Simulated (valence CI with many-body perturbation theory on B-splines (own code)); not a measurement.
**Rf+: electric-dipole lines**

Level of theory: relativistic CI+MBPT: three valence electrons over a frozen Dirac-Fock core [Rn] 5f14, a basis of 7 s, 7 p, 8 d, 6 f, 4 g, 1 h functions for each j, with the one-electron correlation potential Σ1 (screened to all orders), the two-electron term Σ2, the three-electron term Σ3, Breit, model QED; selected single and double excitations, second order for the rest, scaled by the run's own slope (own B-spline code, finite nucleus).

For open d shells near neutrality this method errs by about 400 cm⁻¹ on average, and by 1,000 to 3,000 in the worst levels.

Lines 351 to 400 of 590 in falling wavelength, among levels below 89698 cm⁻¹, chosen from the strongest by gf and those to the six lowest levels. Wavelengths and rates use the calculated energies, so an error of 400 cm⁻¹ moves a line at 228.3 nm by 0.91 % and its rate by three times that or more. Electric multipoles are in the length gauge, E1 and E2 with the static RPA response of the core. Weak lines are less certain than strong ones. Lines between different terms over intervals too small for the method are left out, as are lines whose strength nearly cancels. Where a level lies close to another of its J and parity, the split of strength between their lines is uncertain. The highest levels of a list are the least certain.

Names give the largest LS component (configuration and term), which can be under half, so a name can repeat, a term be missing and a line seem to break the LS rules; names also repeat where a configuration has a term twice. Letters in brackets count levels of one name in rising energy.

| λ vac (nm) | Upper | Lower | A (s⁻¹) | S (a.u.) with core polarisation | S without |
| --- | --- | --- | --- | --- | --- |
| 228.3 | 6d.7p2 4F_3/2 | 7s2.7p 2P°_3/2 [b] | 4.59e+07 | 1.08e+00 | 1.44e+00 |
| 227.8 | 6d.7s.7p 2F°_7/2 [b] | 6d2.7s 4F_5/2 | 2.71e+07 | 1.27e+00 | 1.61e+00 |
| 227.5 | 6d.7s.7p 2D°_3/2 [b] | 6d.7s2 2D_5/2 | 1.15e+07 | 2.67e-01 | 3.48e-01 |
| 227.1 | 6d.7s.8s 4D_1/2 | 6d.7s.7p 4F°_3/2 | 1.98e+08 | 2.29e+00 | 2.18e+00 |
| 226.8 | 6d2.7p 2G°_7/2 [a] | 6d2.7s 2F_5/2 | 2.36e+07 | 1.09e+00 | 1.31e+00 |
| 226.5 | 6d.7s.7p 2D°_5/2 | 6d2.7s 4F_7/2 | 6.21e+07 | 2.14e+00 | 2.70e+00 |
| 225.8 | 7s.7p2 4P_1/2 | 7s2.7p 2P°_1/2 | 7.63e+07 | 8.67e-01 | 1.01e+00 |
| 225.6 | 6d2.7p 4F°_3/2 | 6d2.7s 4F_5/2 | 7.41e+07 | 1.68e+00 | 2.14e+00 |
| 225.4 | 6d.7s.7d 4D_3/2 [a] | 7s2.7p 2P°_3/2 [b] | 8.72e+07 | 1.97e+00 | 2.18e+00 |
| 224.7 | 6d.7s.8s 4D_3/2 | 6d.7s.7p 4F°_3/2 | 1.26e+08 | 2.83e+00 | 2.75e+00 |
| 224.3 | 6d2.7p 4G°_5/2 | 6d.7s2 2D_5/2 | 7.97e+06 | 2.67e-01 | 3.65e-01 |
| 223.5 | 6d2.7p 4D°_7/2 [a] | 6d2.7s 4F_9/2 | 1.74e+08 | 7.67e+00 | 9.72e+00 |
| 222.8 | 6d.7s.8s 2D_5/2 [b] | 7s2.7p 2P°_3/2 [b] | 3.03e+07 | 9.93e-01 | 1.03e+00 |
| 222.6 | 7s2.7d 2D_5/2 [b] | 7s2.7p 2P°_3/2 [a] | 1.90e+08 | 6.21e+00 | 6.93e+00 |
| 222.1 | 6d2.7p 2F°_5/2 [a] | 6d2.7s 2F_5/2 | 1.97e+08 | 6.38e+00 | 7.69e+00 |
| 222.0 | 6d2.7p 2D°_5/2 [a] | 6d2.7s 4F_3/2 | 2.86e+06 | 9.26e-02 | 1.27e-01 |
| 221.1 | 6d2.7p 4S°_3/2 | 6d2.7s 4P_3/2 | 6.71e+07 | 1.43e+00 | 1.80e+00 |
| 221.1 | 6d2.7p 4F°_5/2 | 6d2.7s 4F_7/2 | 3.65e+07 | 1.17e+00 | 1.47e+00 |
| 220.1 | 6d2.7p 4D°_3/2 [c] | 6d2.7s 2D_3/2 | 7.51e+07 | 1.58e+00 | 1.97e+00 |
| 220.0 | 6d.7p2 4F_5/2 | 6d.7s.7p 2F°_5/2 [a] | 3.12e+07 | 9.84e-01 | 1.38e+00 |
| 218.9 | 6d.7s.7d 4G_9/2 | 6d.7s.7p 4F°_7/2 | 1.74e+08 | 9.00e+00 | 9.45e+00 |
| 218.6 | 6d.7s.8s 2D_3/2 | 6d.7s.7p 4F°_5/2 | 5.95e+07 | 1.23e+00 | 1.30e+00 |
| 218.3 | 6d2.7p 4S°_3/2 | 6d2.7s 4P_5/2 | 2.74e+08 | 5.63e+00 | 6.87e+00 |
| 218.2 | 6d2.7p 4D°_3/2 [c] | 6d2.7s 2F_5/2 | 8.09e+07 | 1.66e+00 | 1.98e+00 |
| 218.1 | 6d.7s.7d 2D_3/2 | 6d.7s.7p 4D°_1/2 | 8.92e+07 | 1.83e+00 | 1.97e+00 |
| 216.7 | 6d2.7p 2G°_7/2 [b] | 6d2.7s 2F_5/2 | 2.55e+07 | 1.02e+00 | 1.14e+00 |
| 216.4 | 7s2.8s 2S_1/2 | 7s2.7p 2P°_1/2 | 2.07e+08 | 2.07e+00 | 1.95e+00 |
| 216.1 | 6d2.7p 2D°_3/2 [a] | 6d2.7s 2F_5/2 | 1.44e+08 | 2.88e+00 | 3.39e+00 |
| 216.1 | 6d.7s.7d 4D_1/2 | 6d.7s.7p 4D°_1/2 | 2.36e+08 | 2.35e+00 | 2.45e+00 |
| 215.9 | 6d2.7p 4F°_3/2 | 6d2.7s 4F_3/2 | 1.73e+08 | 3.45e+00 | 4.24e+00 |
| 215.3 | 6d2.7p 2F°_7/2 [a] | 6d2.7s 2G_7/2 | 2.97e+08 | 1.17e+01 | 1.41e+01 |
| 214.1 | 6d2.7p 2F°_5/2 [b] | 6d2.7s 2D_3/2 | 6.70e+07 | 1.95e+00 | 2.48e+00 |
| 214.0 | 6d2.7p 2G°_9/2 [b] | 6d2.7s 2F_7/2 | 1.14e+08 | 5.49e+00 | 6.71e+00 |
| 213.8 | 6d.7s.7p 4D°_5/2 | 6d.7s2 2D_3/2 | 1.61e+07 | 4.66e-01 | 5.97e-01 |
| 212.8 | 6d.7s.7d 4F_5/2 | 7s2.7p 2P°_3/2 [b] | 4.46e+07 | 1.27e+00 | 1.34e+00 |
| 212.8 | 7s.7p2 2D_3/2 | 6d.7s.7p 4F°_5/2 | 1.38e+08 | 2.62e+00 | 3.42e+00 |
| 211.3 | 6d2.7p 4P°_1/2 | 6d2.7s 2P_1/2 | 1.71e+08 | 1.59e+00 | 1.91e+00 |
| 211.1 | 6d2.7p 4F°_7/2 | 6d2.7s 4F_7/2 | 5.71e+07 | 2.12e+00 | 2.59e+00 |
| 211.0 | 6d2.7p 2P°_1/2 [a] | 6d2.7s 2P_3/2 | 2.67e+08 | 2.48e+00 | 3.04e+00 |
| 209.7 | 6d.7s.7p 2D°_5/2 | 6d2.7s 4F_5/2 | 1.97e+07 | 5.38e-01 | 6.50e-01 |
| 209.4 | 6d2.7p 4D°_1/2 [a] | 6d2.7s 4F_3/2 | 5.89e+07 | 5.34e-01 | 6.54e-01 |
| 209.3 | 6d2.7p 2D°_5/2 [b] | 6d2.7s 2G_7/2 | 1.26e+08 | 3.41e+00 | 4.01e+00 |
| 209.3 | 7s.7p2 2P_1/2 | 7s2.7p 2P°_3/2 [a] | 1.36e+08 | 1.23e+00 | 1.63e+00 |
| 208.9 | 6d2.7p 2F°_5/2 [a] | 6d2.7s 4P_5/2 | 5.29e+07 | 1.43e+00 | 1.71e+00 |
| 208.3 | 6d.7p2 4F_5/2 | 6d.7s.7p 4F°_7/2 | 1.35e+08 | 3.62e+00 | 4.74e+00 |
| 207.4 | 6d2.7p 4D°_3/2 [a] | 6d2.7s 4F_5/2 | 6.05e+06 | 1.06e-01 | 1.35e-01 |
| 206.7 | 6d.7s.7d 4F_3/2 | 6d.7s.7p 4D°_1/2 | 1.39e+08 | 2.42e+00 | 2.54e+00 |
| 206.4 | 6d.7s.7p 4P°_3/2 | 6d.7s2 2D_3/2 | 1.10e+08 | 1.91e+00 | 2.38e+00 |
| 206.3 | 6d.7s.7p 4P°_5/2 [b] | 6d.7s2 2D_5/2 | 1.75e+08 | 4.56e+00 | 5.63e+00 |
| 206.0 | 6d2.7p 4P°_3/2 | 6d2.7s 2F_5/2 | 6.36e+07 | 1.10e+00 | 1.27e+00 |

Run time: the calculation behind this needed 2.4 min of wall time on one thread of Intel Xeon at 2.3 GHz. The host was shared, so the time is rough.
